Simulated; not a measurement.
All-electron atom: Rf XXV in [Xe] 4f14 5d10 5f(5/2: 1, 7/2: 0) 6s1 (not the ground configuration). Method: Dirac Kohn-Sham, PBE, spin-unpolarised, spherical densities, finite nucleus; Fermi nuclear charge, rms radius 5.95 fm (estimated from 0.836 A^(1/3) + 0.57 fm); computed with a radial shooting solver on a logarithmic mesh with Libxc functionals.

Spin-orbit splittings of the eigenvalues, e(l+1/2) - e(l-1/2), with zeta = 2 splitting/(2l+1) and mean radii in bohr:

[
 {"shell": "2p", "occ.": "6", "splitting (eV)": "7191", "zeta (eV)": "4794", "<r> j=l-1/2": "0.03662", "<r> j=l+1/2": "0.04864"},
 {"shell": "3p", "occ.": "6", "splitting (eV)": "1710", "zeta (eV)": "1140", "<r> j=l-1/2": "0.1130", "<r> j=l+1/2": "0.1344"},
 {"shell": "3d", "occ.": "10", "splitting (eV)": "317.6", "zeta (eV)": "127.0", "<r> j=l-1/2": "0.1150", "<r> j=l+1/2": "0.1211"},
 {"shell": "4p", "occ.": "6", "splitting (eV)": "475.5", "zeta (eV)": "317.0", "<r> j=l-1/2": "0.2568", "<r> j=l+1/2": "0.2966"},
 {"shell": "4d", "occ.": "10", "splitting (eV)": "82.62", "zeta (eV)": "33.05", "<r> j=l-1/2": "0.2889", "<r> j=l+1/2": "0.2999"},
 {"shell": "4f", "occ.": "14", "splitting (eV)": "23.69", "zeta (eV)": "6.769", "<r> j=l-1/2": "0.2800", "<r> j=l+1/2": "0.2852"},
 {"shell": "5p", "occ.": "6", "splitting (eV)": "137.6", "zeta (eV)": "91.73", "<r> j=l-1/2": "0.5245", "<r> j=l+1/2": "0.5941"},
 {"shell": "5d", "occ.": "10", "splitting (eV)": "22.37", "zeta (eV)": "8.950", "<r> j=l-1/2": "0.6226", "<r> j=l+1/2": "0.6415"},
 {"shell": "5f", "occ.": "1", "splitting (eV)": "5.459", "zeta (eV)": "1.560", "<r> j=l-1/2": "0.6972", "<r> j=l+1/2": "0.7056"}
]

Timing: the calculation behind this took 0.24 s on one thread (processor not recorded).
